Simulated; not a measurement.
Cf XLIX, 50 electrons, occupied as [Kr] 4d10 4f4.

Calculated with a radial shooting solver on a logarithmic mesh with Libxc functionals: scalar-relativistic Kohn-Sham, PBE, spin-unpolarised, spherical densities, point nucleus.

Energy parts (eV):
part                       energy
total                  -855618.20
kinetic                1047568.52
electron-nucleus      -2085401.43
Hartree                 194151.24
exchange-correlation    -11936.53

Orbitals (lengths in bohr, moments of r in powers of bohr; <r^-3> diverges for s and p1/2; r(90%) holds 90 % of the orbital's charge):
| orbital | occ. | eigenvalue (eV) | <1/r> | <r^-3> | <r^4> | r(90%) |
|---|---|---|---|---|---|---|
| 1s | 2 | -138036.5 | 139.0 | - | 1.378e-07 | 0.0231 |
| 2s | 2 | -28224.86 | 32.76 | - | 0.00001826 | 0.0813 |
| 2p | 6 | -23259.76 | 26.21 | 62560 | 0.00001792 | 0.0809 |
| 3s | 2 | -8863.686 | 12.04 | - | 0.0006282 | 0.196 |
| 3p | 6 | -7501.305 | 10.24 | 15780 | 0.0007837 | 0.208 |
| 3d | 10 | -6456.167 | 9.415 | 1645 | 0.0006027 | 0.195 |
| 4s | 2 | -3749.154 | 5.539 | - | 0.01036 | 0.393 |
| 4p | 6 | -3275.393 | 4.852 | 4911 | 0.01384 | 0.423 |
| 4d | 10 | -2865.293 | 4.463 | 496.7 | 0.01505 | 0.434 |
| 4f | 4 | -2485.096 | 4.185 | 122.4 | 0.01175 | 0.411 |

The highest occupied level is 4f at -2485.1 eV. For comparison, the ionisation energy in NIST's Atomic Spectra Database is 2490 eV (theoretical). In exact Kohn-Sham theory the highest level is minus the ionisation energy, but local and semilocal functionals leave it too shallow, through self-interaction and a potential that decays too fast; potentials with the right tail come closer. Summed over all electrons, <r^2> = 2.509 bohr^2, which gives a Langevin (diamagnetic) susceptibility term of -1.99 x 10^-6 cm^3/mol. The density falls to 0.001 e/bohr^3 at r = 0.87 bohr.

Beside tabulated values, note that spin-unpolarised runs miss the spin-polarisation part of the exchange energy of open shells, and scalar-relativistic runs lack spin-orbit coupling.

The calculation behind this took 0.11 s of wall time on one thread (processor not recorded).
